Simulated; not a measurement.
Pa III, configuration [Rn] 5f2 6d1.

Calculated with a radial shooting solver on a logarithmic mesh with Libxc functionals: Dirac Kohn-Sham, PBEsol, spin-unpolarised, spherical densities, point nucleus; open shells fill j = l - 1/2 first.

Energy parts (hartree):
total: -27294.6108
kinetic: 33296.8366
electron-nucleus: -70292.3313
Hartree: 10162.9036
exchange-correlation: -462.0197

Orbitals (lengths in bohr, moments of r in powers of bohr; r(max) is where P^2 peaks):
| orbital | occ. | eigenvalue (hartree) | r(max) | <1/r> | small-component weight |
|---|---|---|---|---|---|
| 1s1/2 | 2 | -4144.222 | 0.008274 | 120.6 | 1.24e-01 |
| 2s1/2 | 2 | -771.0989 | 0.04934 | 30.40 | 2.92e-02 |
| 2p1/2 | 2 | -743.1663 | 0.03532 | 30.29 | 2.93e-02 |
| 2p3/2 | 4 | -609.9231 | 0.04413 | 22.50 | 2.49e-02 |
| 3s1/2 | 2 | -194.2086 | 0.1392 | 11.07 | 1.00e-02 |
| 3p1/2 | 2 | -181.5509 | 0.1290 | 10.96 | 9.96e-03 |
| 3p3/2 | 4 | -150.9417 | 0.1465 | 8.900 | 8.66e-03 |
| 3d3/2 | 4 | -130.8731 | 0.1128 | 8.805 | 8.55e-03 |
| 3d5/2 | 6 | -124.6288 | 0.1174 | 8.385 | 8.23e-03 |
| 4s1/2 | 2 | -49.42576 | 0.3101 | 4.739 | 3.62e-03 |
| 4p1/2 | 2 | -43.75172 | 0.3062 | 4.624 | 3.51e-03 |
| 4p3/2 | 4 | -35.81374 | 0.3405 | 3.915 | 3.01e-03 |
| 4d3/2 | 4 | -26.76895 | 0.3284 | 3.734 | 2.80e-03 |
| 4d5/2 | 6 | -25.30547 | 0.3383 | 3.587 | 2.68e-03 |
| 4f5/2 | 6 | -13.42633 | 0.2886 | 3.315 | 2.34e-03 |
| 4f7/2 | 8 | -13.04908 | 0.2930 | 3.260 | 2.29e-03 |
| 5s1/2 | 2 | -11.23217 | 0.6471 | 2.092 | 1.15e-03 |
| 5p1/2 | 2 | -9.05273 | 0.6670 | 1.978 | 1.05e-03 |
| 5p3/2 | 4 | -7.20207 | 0.7391 | 1.717 | 8.82e-04 |
| 5d3/2 | 4 | -4.02283 | 0.8028 | 1.491 | 6.92e-04 |
| 5d5/2 | 6 | -3.75038 | 0.8268 | 1.436 | 6.54e-04 |
| 6s1/2 | 2 | -2.13437 | 1.386 | 0.8791 | 2.76e-04 |
| 6p1/2 | 2 | -1.51221 | 1.518 | 0.7767 | 2.19e-04 |
| 6p3/2 | 4 | -1.20975 | 1.711 | 0.6710 | 1.71e-04 |
| 5f5/2 | 2 | -0.55564 | 1.104 | 0.8775 | 2.66e-04 |
| 5f7/2 | 0 | -0.52926 | 1.127 | 0.8538 | 2.53e-04 |
| 6d3/2 | 1 | -0.52297 | 2.298 | 0.4617 | 8.10e-05 |
| 6d5/2 | 0 | -0.49925 | 2.386 | 0.4435 | 7.51e-05 |

The highest occupied level is 6d3/2 at -14.231 eV. The configuration is held as typed, so some empty levels lie below it. For comparison, the ionisation energy in NIST's Atomic Spectra Database is 18.6 eV (semi-empirical). In exact Kohn-Sham theory the highest level is minus the ionisation energy, but local and semilocal functionals leave it too shallow, through self-interaction and a potential that decays too fast; potentials with the right tail come closer. The density falls to 0.001 e/bohr^3 at r = 4.08 bohr. Summed over all electrons, <r^2> = 62.07 bohr^2, which gives a Langevin (diamagnetic) susceptibility term of -49.2 x 10^-6 cm^3/mol.

Beside tabulated values, note that spin-unpolarised runs miss the spin-polarisation part of the exchange energy of open shells.

The calculation behind this took 0.22 s (wall time) on one thread (processor not recorded).
